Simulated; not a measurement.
Results of a calculation; reference values are marked as such.
Charge is removed step by step from the 6d level of neutral flerovium, starting from [Rn] 5f14 6d10 7s2 7p2. Code: a radial shooting solver on a logarithmic mesh with Libxc functionals. Model: scalar-relativistic Kohn-Sham, PBE, spin-unpolarised, spherical densities, finite nucleus; Fermi nuclear charge, rms radius 6.1 fm (estimated from 0.836 A^(1/3) + 0.57 fm).

removed (e)  E - E(0) (eV)  eigenvalue (eV)  E minus straight line (eV)
0                    0.000          -17.185                       0.000
0.25                 4.607          -19.707                      -0.999
0.5                  9.862          -22.360                      -1.350
0.75                15.792          -25.118                      -1.025
1                   22.423          -27.968                       0.000

Removing the whole electron costs 22.423 eV by Delta-SCF, against 17.185 eV from minus the eigenvalue at the starting occupation. Slater's transition state (half an electron removed) gives 22.360 eV. Integrating minus the eigenvalue over the occupation (Janak's theorem) gives 22.431 eV. In this scalar-relativistic scheme the density is built from large components alone, so the theorem holds only approximately. The mean slope of the eigenvalue, de/dn, is 10.8 eV per electron.

Run times: 5 timed runs behind this took 0.21 to 0.22 s of wall time each (median 0.21 s), on one thread (processor not recorded).
